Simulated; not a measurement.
Results of a calculation; reference values are marked as such.
Neutral protactinium, 91 electrons, occupied as [Rn] 5f2 6d1 7s2. Level of theory: scalar-relativistic Kohn-Sham, BP86, spin-unpolarised, spherical densities, point nucleus (a radial shooting solver on a logarithmic mesh with Libxc functionals).

Radial electron density D(r) = 4 pi r^2 rho(r):

r (bohr)  D(r) (e/bohr)
0.00107           23.01
0.001497          35.09
0.002078          51.38
0.002908          72.71
0.00407           96.79
0.005649          118.2
0.007905          130.3
0.01106           127.5
0.01536           116.9
0.02149           120.4
0.02983           151.2
0.04174           178.1
0.05841           158.0
0.08109           142.1
0.1135            169.8
0.1588            138.7
0.2204            104.0
0.3084            121.8
0.4282            73.28
0.5992            39.97
0.8384            30.05
1.164             14.97
1.629             8.638
2.261             4.029
3.164             1.546
4.427            0.7195
6.146            0.2090
8.6             0.02148
12.03         0.0006886

D(r) has 4 maxima, at r = 0.00877, 0.0431, 0.120, 0.296 bohr, and minima at 0.0176, 0.0761, 0.212 bohr, inside which lie 1.85, 10.87, 30.04 electrons.

The calculation behind this needed 0.31 s of wall time on one thread (processor not recorded).
